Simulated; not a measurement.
Coherent X-ray form factor from a spherical all-electron density. All-electron calculation, Dirac Kohn-Sham, HCTH/407, spin-unpolarised, spherical densities, finite nucleus; Fermi nuclear charge, rms radius of each element as measured or else 0.836 A^(1/3) + 0.57 fm. Program: a radial shooting solver on a logarithmic mesh with Libxc functionals.

sin(theta)/lambda (1/angstrom)  f0 (electrons)
0.05                                    80.217
0.1                                     78.029
0.15                                    74.833
0.2                                     71.089
0.25                                    67.178
0.3                                     63.342
0.4                                     56.331
0.5                                     50.366
0.6                                     45.355
0.8                                     37.466
1                                       31.377
1.25                                    25.355
1.5                                     20.882
2                                       15.735

The species is in the configuration that NIST lists as its ground one. Which atom or ion scatters so?

Answer. The polonium ion Po3+, [Hg] 6p1. Extrapolating in s^2 from the first two rows gives f0(0) = 80.9, near the electron count 81; among species with that count, the fall with angle is slower the higher Z, and the table is that of Z = 84; from so few rows the species is fixed only to a neighbour or two.

Run time: the run behind this took 0.19 s (wall time) on one thread (processor not recorded).
